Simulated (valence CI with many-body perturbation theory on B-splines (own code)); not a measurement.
**Questions on Th¹⁹⁺**

Method: configuration interaction combined with many-body perturbation theory (CI+MBPT): three valence electrons over a frozen Dirac-Fock core [Xe] 4f14, a basis of 7 s, 7 p, 8 d, 6 f, 4 g, 1 h functions for each j, with the one-electron correlation potential Σ1, the two-electron term Σ2, the three-electron term Σ3, Breit, model QED; selected CI, second order for the rest, scaled by the run's own slope (own B-spline code, finite nucleus).

No measured levels were compared; by estimate terms of the open shell hold to 2 to 4 % of their energy, and close levels can change places. Excitations out of the core, of the other parity, are not computed and may begin above about 72.4 eV (a cautious bound); beyond it only levels of the ground parity were kept, without lifetimes.

Levels are named by their leading jj configuration (3d3/2^4 stands for four electrons in 3d with j = 3/2), which in mixed levels can hold well under half, so a name can repeat and another be missing.

Rates and lifetimes use the calculated energies. Strong lines usually hold to 10 to 20 %, long lifetimes can be off by a factor of two.

Problem. What is the ground level?

Solution. (5d3/2^3) J=3/2, composition 52 % 5d³ ⁴F + 34 % 5d³ ²D + 9 % 5d³ ²P, g = 0.676.

Problem. What is the ionisation energy?

Solution. 452.68 eV; NIST lists 451 ± 4 eV (theoretical).

Problem. Name the longest-lived excited levels whose lifetime is computed, and their main decay.

Solution. (5d3/2^2 5d5/2) J=9/2 at 74914 cm⁻¹ lives 16.1 s, mostly by M1 to (5d3/2^2 5d5/2) J=7/2.

Problem. How well does LS coupling describe the low levels?

Solution. Among the lowest 20 levels the leading LS term, summed over configurations, holds 59 % on average. For single configurations the figures are 59 % in LS and 95 % in jj coupling. Terms mix most in the J = 3/2 level at 67149 cm⁻¹, where the leading one holds 40 %.

Timing: the calculation behind this needed 75 s (wall time) on one thread of Intel Xeon at 2.3 GHz. The host was shared with other jobs.
